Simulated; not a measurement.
Results of a calculation; reference values are marked as such.
The thorium ion Th+, 89 electrons, occupied as [Rn] 6d1 7s2. Level of theory: scalar-relativistic Kohn-Sham, Wu-Cohen GGA, spin-polarised, spherical densities, finite nucleus; open shells are filled with parallel spins first (spin-orbit coupling, left out, can overturn this in heavy ions); Fermi nuclear charge, rms radius 5.7848 fm (a radial shooting solver on a logarithmic mesh with Libxc functionals).

Unscreened Slater integrals over Kohn-Sham orbitals (eV). They are taken over the spin-up orbitals.

integral     value
F0(6d,6d)   8.6591
F2(6d,6d)   4.6015
F4(6d,6d)   3.0698
F0(6d,7s)   7.3628
G2(6d,7s)   2.7505
F0(6d,6p)   10.121
F2(6d,6p)   4.7465
G1(6d,6p)   5.0395
G3(6d,6p)   3.1722
F0(6d,6s)   10.533
G2(6d,6s)   2.4485
F0(7s,7s)   6.6653
F0(7s,6p)   8.0563
G1(7s,6p)  0.84696
F0(7s,6s)   8.2592
G0(7s,6s)  0.37684
F0(6p,6p)   13.125
F2(6p,6p)   7.1861
F0(6p,6s)   14.276
G1(6p,6s)   8.9641
F0(6s,6s)   15.956

Derived for the open shells (J is the average intra-shell exchange parameter used in DFT+U). 6d: Racah B = F2/49 - 5 F4/441 = 0.05910 eV, C = 35 F4/441 = 0.2436 eV, C/B = 4.12, F4/F2 = 0.667, J = (F2 + F4)/14 = 0.5480 eV.

Cost: the calculation behind this took 0.44 s (wall time) on one thread (processor not recorded).
